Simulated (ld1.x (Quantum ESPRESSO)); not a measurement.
Configuration tests for polonium (TM)

```json
{"Element": "polonium (Po)", "Generator": "ld1.x (Quantum ESPRESSO) 7.5", "Type": "norm-conserving Troullier–Martins (Kleinman–Bylander form)", "Functional": "PBE", "Relativity": "fully relativistic", "Frozen core": "[Xe] 4f14 5d10", "Valence charge": "6", "Reference configuration": "6s1.5 6p4.5", "Partial waves": "6s (bound): rc 1.35 bohr; 6p (bound): rc 2.15 bohr", "Local potential": "all-electron potential smoothed inside 1.20 bohr (lloc = -1)", "Core correction": "Bessel-smoothed model core, default radius (core density twice the valence density)"}
```

Open shells are filled in proportion to 2j + 1 (rel_dist='average').

Energies are relative to the spin-unpolarised reference configuration 6s1.5 6p4.5; without spin polarisation the order of configurations can differ from experiment.

**Question.** Give the all-electron excitation energy and the error of the potential for: 6s2 6p4; 6s2 6p3; 6s2 6p2; 6s2 6p3.5; 6s1 6p4; 6s0 6p6; 6s2 6p4.3.

**Answer.**

```csv
valence configuration,charge,ΔE all-electron (eV),error AE − PS (meV)
6s2 6p4,0,-5.546,-15
6s2 6p3,+1,3.840,-16
6s2 6p2,+2,21.037,-41
6s2 6p3.5,+0.5,-1.773,-14
6s1 6p4,+1,15.705,-26
6s0 6p6,0,17.096,-139
6s2 6p4.3,-0.3,-6.983,-15
```

Levels in the configuration 6s2 6p3.5:

```tsv
level	all-electron (eV)	pseudo (eV)
6s j=1/2	-20.702	-20.646
6p j=1/2	-11.085	-11.080
6p j=3/2	-8.474	-8.476
```

Note: ghost states, extra bound levels that the all-electron valence spectrum of the same l lacks: s at -169.4 eV, p3/2 at -132.9 eV, p1/2 at -115.7 eV, d at -63.3 eV. A true bound ghost makes a file unfit for plane-wave use.

Cost: the run behind this needed 1.9 s of wall time on one thread (processor not recorded).
